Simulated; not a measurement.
Question: Hs, 108 electrons, occupied as [Rn] 5f14 6d6 7s2. Calculated with a radial shooting solver on a logarithmic mesh with Libxc functionals: scalar-relativistic Kohn-Sham, PBE, spin-polarised, spherical densities, point nucleus; open shells are filled with parallel spins first (spin-orbit coupling, left out, can overturn this in heavy ions); hard spherical wall at 2.5 bohr. Some entries of the table are withheld. Estimate them.

orbital,occ.,eigenvalue (hartree),<r^2> (bohr^2),<1/r> (bohr^-1)
1s down,1,-6435.524,0.0001580,173.9
1s up,1,-6435.524,0.0001580,173.9
2s up,1,-1285.802,0.002312,40.92
2s down,1,-1285.795,0.002312,40.92
2p up,3,-984.1832,0.002341,29.84
2p down,3,-984.1768,0.002341,29.84
3s up,1,-339.6187,0.01500,14.66
3s down,1,-339.6161,0.01500,14.66
3p up,3,-258.8484,0.01764,11.65
3p down,3,-258.8457,0.01764,11.65
3d up,5,-207.1686,0.01498,10.55
3d down,5,-207.1636,0.01498,10.55
4s up,1,-93.73501,0.06730,6.401
4s down,1,-93.72919,0.06730,6.401
4p up,3,-67.62678,0.08401,5.267
4p down,3,-67.62165,0.08400,5.267
4d up,5,-47.94245,0.09062,4.725
4d down,5,-47.93627,0.09061,4.725
4f up,7,-29.10448,0.08296,4.374
4f down,7,-29.09853,0.08295,4.374
5s up,1,-22.19402,0.2644,3.005
5s down,1,-22.17955,0.2644,3.005
5p up,3,-13.64550,0.3530,2.474
5p down,3,-13.63310,0.3531,2.473
5d up,5,-6.63700,0.4636,2.097
5d down,5,-6.62532,0.4629,2.097
6s up,1,-2.64962,1.202,1.297
6s down,1,-2.59824,1.187,1.307
6p up,3,-0.58744,1.769,1.008
6p down,3,-0.49892,1.752,1.017
5f up,7,-0.25530,0.7866,1.596
5f down,7,-0.22917,0.7732,1.606
6d up,5,1.17722,2.337,0.8418
6d down,1,1.28607,2.329,0.8449
7s up,1,1.83473,2.761,0.8660
7s down,1,1.92856,2.773,0.8603
6f up,0,3.07728,2.694,0.8474
6f down,0,3.18077,2.707,0.8398
7p up,0,3.31983,2.727,(1)
7p down,0,3.39715,2.741,(2)
7d up,0,5.23401,2.595,(3)
7d down,0,5.30617,2.599,(4)

Answer: 
(1) 7p up <1/r> (bohr^-1): 0.9149
(2) 7p down <1/r> (bohr^-1): 0.9110
(3) 7d up <1/r> (bohr^-1): 0.9661
(4) 7d down <1/r> (bohr^-1): 0.9664

The calculation behind this needed 0.51 s of wall time on one thread (processor not recorded).
